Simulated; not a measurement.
Someone meant to run CCSD/STO-3G run with an electronic-structure code on H5Si2, charge +1, singlet, at a GFN2-xTB geometry (a state made from the parent by changing its charge).

Here is a job for the program.
Input:
```yaml
crystal:
  periodic: [false, false, false]
  atoms:
    - {symbol: Si, position_ang: [1.20131060, -0.11544258, 0.00821553]}
    - {symbol: Si, position_ang: [-1.17143980, 0.11139830, -0.00823575]}
    - {symbol: H, position_ang: [2.21447834, 0.94473176, -0.05517017]}
    - {symbol: H, position_ang: [2.01320866, -1.33658143, 0.08765646]}
    - {symbol: H, position_ang: [-1.60817165, -0.39057176, 1.29783163]}
    - {symbol: H, position_ang: [-1.41311484, 1.54689571, -0.19378353]}
    - {symbol: H, position_ang: [-1.62459183, -0.70785428, -1.13625118]}
basis:
  gaussian:
    orbitals: STO-3G
total_charge: 1
magnetization: {spin_polarized: false}
correlation: {method: MP2.5}
```

What the program printed (banner, timings and long lists left out):

```
Error: YAML parse error: error: line 16 column 23: unknown variant `MP2.5`, expected one of mp2, rpa, ccsd, ccsd_t, bccd, bccd_t, ccsdt, ccsdt_q, ccsdt_q_b, ccsdtq, fci, sc_nevpt2, fic_nevpt4_sd, fic_mrcisd_q, fic_mrcisd_q_relaxed
  --> <input>:16:23
   |
14 | total_charge: 1
15 | magnetization: {spin_polarized: false}
16 | correlation: {method: MP2.5}
   |                       ^ unknown variant `MP2.5`, expected one of mp2, rpa, ccsd, ccsd_t, bccd, bccd_t, ccsdt, ccsdt_q, ccsdt_q_b, ccsdtq, fci, sc_nevpt2, fic_nevpt4_sd, fic_mrcisd_q, fic_mrcisd_q_relaxed
```

### Question
Find the mistake and give the fix.

### Answer
The input asks for MP2.5 instead of CCSD. MP2.5 is a different method (the mean of MP2 and MP3), found in other programs but not among those accepts. The program stops before any SCF cycle: `Error: YAML parse error: error: line 16 column 23: unknown variant 'MP2.5', expected one of mp2, rpa, ccsd, ccsd_t, bccd, bccd_t, ccsdt, ccsdt_q, ccsdt_q_b, ccsdtq, fci, sc_nevpt2, fic_nevpt4_sd, fic_mrcisd_q, fic_mrcisd_q_relaxed`. Mend: ccsd.
```diff
 magnetization: {spin_polarized: false}
-correlation: {method: MP2.5}
+correlation: {method: ccsd}
```
The mended run converges to -574.01093 Eh.
